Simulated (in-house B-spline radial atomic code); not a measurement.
Ionising neutral rutherfordium with different functionals

Computed with a radial B-spline atomic code at the basis-set limit: four-component Dirac-Coulomb Hamiltonian, Fermi nucleus of rms radius 5.95324 fm, spin-restricted, spherical fractional occupations for the functionals. The ionisation energy is the difference of two self-consistent energies, [Rn] 5f14 6d2 7s2 → [Rn] 5f14 6d1 7s2, without Breit or QED terms; ε is the level of the shell that loses the electron (mean over j). The electron is taken from both j subshells in proportion to 2j + 1, so the result is a j average, not the step between ground levels.

Hybrids are left out here: with spherical fractional occupations of an open shell their exact exchange keeps a self-interaction that integer-occupation calculations don't have.

```
           method  rung  ΔSCF (eV)  -ε(6d) (eV)
         LDA VWN5   LDA       5.90         2.40
 relativistic LDA   LDA       5.93         2.42
         LDA PW92   LDA       5.89         2.40
LDA exchange-only   LDA          ?            ?
              PBE   GGA       5.64         2.20
           PBEsol   GGA       5.69         2.23
             BLYP   GGA       5.54         2.09
             RPBE   GGA       5.57         2.16
             PW91   GGA       5.71         2.26
             BP86   GGA       5.80         2.34
             AM05   GGA       5.64         2.18
             OLYP   GGA          ?            ?
```

(1) What does LDA exchange-only give?

(2) What does OLYP give?

(3) How do they compare with the NIST value?

## Answers

(1) ΔSCF 4.81 eV, and -ε(6d) = 1.47 eV.

(2) ΔSCF 5.41 eV, and -ε(6d) = 1.99 eV.

(3) NIST lists 6.02 eV ± 0.04 (tabulated theory, ground level to ground level). Errors run from -1.21 to -0.09 eV; relativistic LDA is closest (-0.09 eV), though others lie within the uncertainty of it, and part of that can be cancellation, since the calculations leave out Breit-QED terms, spin polarisation, the choice among j levels, multiplet and fine-structure energies.

Timing: 12 timed runs behind this needed 2.8 to 4.5 s of wall time each (median 3.3 s), on one thread (processor not recorded).
